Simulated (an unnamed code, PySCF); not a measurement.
Process, species as SMILES: CCCCC=O -> [CH2]CCCC=O + H atom (the C-H bond at the site shown breaks; other sites are not compared here)
Each molecule is optimised on its own at B3LYP-D3(BJ)/def2-TZVP (unnamed code), one conformer each, not searched for the lowest. Frequencies are from the unnamed code or PySCF.
Geometry of the first species:
```
C
H 1 1.0931
H 1 1.0931 2 105.69
C 1 1.5212 2 109.16 3 117.29
H 4 1.0983 1 111.42 2 64.30
H 4 1.0983 5 104.53 1 -120.46
C 4 1.5036 5 106.87 6 -113.07
O 7 1.2038 4 125.09 5 -124.27
H 7 1.1118 8 120.25 4 180.00
C 1 1.5266 2 109.86 3 -118.47
H 10 1.0952 1 109.35 2 -64.19
H 10 1.0952 11 106.08 1 117.82
C 10 1.5257 11 109.53 12 118.12
H 13 1.0914 10 111.47 11 -57.97
H 13 1.0925 14 107.81 10 122.09
H 13 1.0925 14 107.81 15 115.82
```

Quantity: bond dissociation energy (0 K, with B3LYP-D3(BJ) harmonic zero-point energies), in kcal/mol. Cores are frozen in the correlated levels unless marked. Open shells are spin-unrestricted. No spin-orbit coupling. Non-relativistic. CBS marks a two-point X^-3 extrapolation of the correlation energy; Hartree-Fock from the larger set. [CCSD(T)-MP2]/basis is that difference in the basis named.

```
level                                                     program  bond dissociation energy (kcal/mol)
-------------------------------------------------  --------------  -----------------------------------
PBE-D4/def2-TZVPD                                 unnamed + dftd4                                 95.8
r2SCAN-D4/def2-TZVPD                              unnamed + dftd4                                 94.0
B3LYP-D3(BJ)/def2-TZVPD                           unnamed + dftd3                                 97.5
PBE0-D4/def2-TZVPD                                unnamed + dftd4                                 95.7
BHLYP-D4/def2-TZVPD                               unnamed + dftd4                                  [?]
r2SCAN0-D4/def2-TZVPD                             unnamed + dftd4                                 94.1
HSE06/def2-TZVPD                                          unnamed                                 95.5
LC-wPBE-D3(BJ)/def2-TZVPD                         unnamed + dftd3                                 95.5
LC-wPBE-D4/def2-TZVPD                             unnamed + dftd4                                 95.6
PBE-QIDH/def2-TZVPD                                       unnamed                                  [?]
SCS-MP2/cc-pVTZ                                           unnamed                                100.3
RI-MP2/CBS(cc-pVTZ,cc-pVQZ)+[CCSD(T)-MP2]/cc-pVTZ         unnamed                                100.4
```

Question: Some entries are withheld; supply them.

Answer: 
- BHLYP-D4/def2-TZVPD, bond dissociation energy (kcal/mol): 96.2
- PBE-QIDH/def2-TZVPD, bond dissociation energy (kcal/mol): 96.5
